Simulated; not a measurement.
Reactions of C$_{2}$H$_{6}$ClNOSi, SMILES `N=C(O)C[SiH2]Cl`.

Isolated molecules relaxed with PBE0-D4/def2-TZVP; ΔE leaves out vibrations. CCSD(T)/CBS is the MP2 limit (def2-TZVPP, def2-QZVPP) plus CCSD(T) − MP2 in def2-TZVPP, frozen cores. This one scheme is used for every species. For Ge outer-core shells are correlated without core-valence functions, which leaves a few kJ/mol of doubt a bond. Scalar relativity is left out up to krypton. Each species was taken in one conformer, which may not be the lowest.

Order these by ΔE at CCSD(T)/CBS, lowest first. (Best estimate.)
A. `N=C(O)C[SiH2]Cl` + `[OH][GeH3]` → `N=[C](O)[GeH2][OH]` + `C[SiH2]Cl`
B. `N=C(O)C[SiH2]Cl` + H₂ → `CC(=N)O` + `[SiH3]Cl`
C. `N=C(O)C[SiH2]Cl` + `F[Si](S)(Cl)Cl` → `F[Si](Cl)(Cl)S[SiH2]Cl` + `CC(=N)O`
D. `N=C(O)C[SiH2]Cl` + H₂O → `N=C(O)CO` + `[SiH3]Cl`
E. `N=C(O)C[SiH2]Cl` + NH₃ → `NC[SiH2]Cl` + `N=CO`
F. `N=C(O)C[SiH2]Cl` + HCl → `N=C(O)Cl` + `C[SiH2]Cl`
G. `N=C(O)C[SiH2]Cl` + `NBO` → `NBO[SiH2]Cl` + `CC(=N)O`

G (-104.4 kJ/mol), C (-65.4 kJ/mol), B (-17.2 kJ/mol), A (-6.8 kJ/mol), F (+31.5 kJ/mol), E (+74.0 kJ/mol), D (+102.3 kJ/mol).

Largest T1 diagnostic: 0.014, for `N=CO`.

Wall times of runs on species here: PBE0-D4/def2-TZVP vibrational analysis (13 runs), 0.15 s to 3.3 min each. They ran on 2 to 4 threads of various AMD EPYC, Arm Neoverse and Intel Xeon processors (where recorded). Some shared hosts; development build.
